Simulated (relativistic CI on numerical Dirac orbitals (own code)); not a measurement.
Calculated levels, Og14+

Computed by Dirac-Coulomb-Breit CI, orbitals from a KLI potential per configuration, model QED (radiative potential, 1s self-energy scaled to tabulated hydrogen-like ionisation energies up to Z = 110 and extrapolated), unscaled Slater integrals (own radial code, finite nucleus).

Configurations in the expansion (outside the closed core [Xe] 4f14 5d10 5f14): 6s2 6p6 6d4, 6s2 6p6 6d3 7s, 6s2 6p6 6d3 6f, 6s2 6p5 6d5, 6s2 6p6 6d3 7p, 6s2 6p6 6d2 7s 7p, 6s2 6p6 6d3 5g, 6s2 6p6 6d2 6f 7s, 6s2 6p6 6d2 5g 7p, 6s2 6p6 6d3 8s, 6s2 6p6 6d2 7s2, 6s2 6p6 6d 6f 7s2, 6s2 6p6 6d 7s2 7p, 6s2 6p6 6d 5g 7s2, 6s2 6p6 6d 7s2 8s, 6p6 6d6, 6p5 6d7. Double excitations out of closed p, d and f shells are left out; levels of such configurations are missing from the list, as are those of other unlisted configurations, and high levels can miss mixing partners.

The lowest level is 6s2 6p6 6d4 3P_0, with 59 % of that term; Hund's rules for 6s2 6p6 6d4 give 5D with J = 0, of which the calculation keeps J, while another term leads.

```tsv
No.	Configuration	Term	J	E (cm⁻¹)	%	Landé g	Lifetime (s)
1	6s2 6p6 6d4	3P	0	0	59		
2	6s2 6p6 6d4	5D	1	58007	60	1.500	2.01e-04
3	6s2 6p6 6d4	3F	4	75766	29	1.078	
4	6s2 6p6 6d4	5D	2	76521	40	1.232	6.91e-03
5	6s2 6p6 6d4	3F	3	81707	29	1.144	2.59e-01
6	6s2 6p6 6d4	5D	0	128725	66		7.14e-05
7	6s2 6p6 6d4	5D	2	129683	48	1.246	1.07e-04
8	6s2 6p6 6d4	3H	4	133345	40	1.153	1.95e-04
9	6s2 6p6 6d4	5D	3	134928	48	1.168	1.92e-04
10	6s2 6p6 6d4	3H	5	141671	67	1.086	3.65e-04
11	6s2 6p6 6d4	3P	1	144596	43	1.118	1.81e-04
12	6s2 6p6 6d4	1I	6	146664	51	1.080	1.64e-01
13	6s2 6p6 6d4	3F	3	151018	45	1.085	2.65e-04
14	6s2 6p6 6d4	3D	2	152413	32	1.107	5.85e-04
15	6s2 6p6 6d4	3G	4	152690	55	1.035	8.44e-04
16	6s2 6p6 6d4	3F	2	169135	50	0.980	1.24e-04
17	6s2 6p6 6d4	3F	4	175922	64	1.202	3.94e-04
18	6s2 6p6 6d4	1D	2	190211	37	1.161	9.21e-04
19	6s2 6p6 6d4	5D	4	205311	34	1.159	8.12e-05
20	6s2 6p6 6d4	3F	3	205812	43	1.187	7.12e-05
21	6s2 6p6 6d4	3P	0	207034	61		1.89e-04
22	6s2 6p6 6d4	3D	1	211945	54	0.953	5.70e-05
23	6s2 6p6 6d4	3G	5	214660	67	1.145	1.46e-04
24	6s2 6p6 6d4	3H	6	216600	51	1.085	1.68e-04
25	6s2 6p6 6d4	3F	2	222929	49	1.049	8.65e-05
26	6s2 6p6 6d4	3D	3	226756	36	1.094	1.20e-04
27	6s2 6p6 6d4	1S	0	240022	79		1.63e-04
28	6s2 6p6 6d4	3P	1	243871	89	1.427	9.18e-05
29	6s2 6p6 6d4	3F	3	244825	66	1.067	1.35e-04
30	6s2 6p6 6d4	1G	4	247086	66	1.052	1.09e-04
31	6s2 6p6 6d4	1D	2	250980	61	1.128	1.20e-04
32	6s2 6p6 6d3 7s	5F	1	278636	57	0.297	1.79e-05
33	6s2 6p6 6d3 7s	5F	2	286790	32	1.097	8.48e-06
34	6s2 6p6 6d4	3F	4	288284	47	1.165	5.25e-05
35	6s2 6p6 6d4	1D	2	300106	36	1.090	5.20e-05
36	6s2 6p6 6d4	1S	0	334058	49		3.81e-05
37	6s2 6p6 6d3 7s	5F	3	338444	74	1.230	1.00e-05
38	6s2 6p6 6d3 7s	5F	2	341264	50	1.250	9.64e-06
39	6s2 6p6 6d3 7s	5P	1	348202	52	1.822	9.94e-06
40	6s2 6p6 6d3 7s	3G	4	352317	39	1.157	9.95e-06
41	6s2 6p6 6d3 7s	3G	5	356755	43	1.169	7.41e-06
42	6s2 6p6 6d3 7s	3F	2	357977	55	1.051	4.85e-06
43	6s2 6p6 6d3 7s	3G	3	364171	54	0.912	6.86e-06
44	6s2 6p6 6d3 7s	3H	4	365835	44	0.970	6.50e-06
45	6s2 6p6 6d3 7s	1P	1	366314	35	1.121	5.24e-06
```

Energies count from the lowest computed level; lifetimes are radiative, by E1, M1, E2, M2, E3 decay to levels of this space only; some are left blank where a channel outside the calculation adds to the decay or the decay crosses a small, uncertain gap.

The mean weight of the leading LS term, summed over parents, in these 45 levels is 51 %, and that of the leading jj configuration (from the same eigenvectors) 94 %, so jj coupling describes them better and the LS labels are nominal.

At this charge energies of transitions that change n are usually good to better than 1 %, and those within a shell (Δn = 0) to a few per cent. Terms inside the open d or f shell come out 10 to 20 % too wide with unscaled integrals. Levels and lines within the n = 5 or 6 shells can be off by up to 10 % or somewhat more, and those that change n by about 2 %, since core polarisation is missing.

LS names give the leading component of a level, which can be under half, so a name can repeat, a term be missing and a line seem to break the LS rules.

The calculation behind this took 2.1 s of wall time on one thread of Intel Xeon 6975P-C (Granite Rapids). The host was shared with other jobs, which can slow a run.
